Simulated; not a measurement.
Results of a calculation; reference values are marked as such.
The mendelevium ion Md77+, 24 electrons, occupied as [Ar] 3d6 (the NIST ground configuration). Level of theory: non-relativistic Kohn-Sham, LB94 model potential, spin-polarised, spherical densities, point nucleus; open shells are filled with parallel spins first (spin-orbit coupling, left out, can overturn this in heavy ions); relativity is left out, which matters for an element this heavy (a radial shooting solver on a logarithmic mesh with Libxc functionals). Some entries of the table are withheld. Estimate them.

| orbital | occ. | eigenvalue (eV) | <r^2> (bohr^2) |
|---|---|---|---|
| 1s down | 1 | -128210.8 | 0.0002985 |
| 1s up | 1 | -128209.6 | 0.0002985 |
| 2s up | 1 | -27471.71 | 0.004499 |
| 2s down | 1 | -27465.42 | 0.004493 |
| 2p up | 3 | -26887.62 | 0.003291 |
| 2p down | 3 | -26885.89 | 0.003286 |
| 3s up | 1 | -10926.92 | 0.02486 |
| 3s down | 1 | -10898.10 | 0.02492 |
| 3p up | 3 | -10665.18 | 0.02237 |
| 3p down | 3 | -10634.00 | 0.02242 |
| 3d up | 5 | -10212.23 | 0.01646 |
| 3d down | 1 | -10180.94 | 0.01647 |
| 4s up | 0 | (1) | 0.08420 |
| 4s down | 0 | (2) | 0.08442 |
| 4p up | 0 | -5734.344 | 0.08066 |
| 4p down | 0 | -5723.627 | 0.08088 |

Answer. 
(1) 4s up eigenvalue (eV): -5850.853
(2) 4s down eigenvalue (eV): -5840.445

Cost: the calculation behind this took 0.16 s on one thread (processor not recorded).
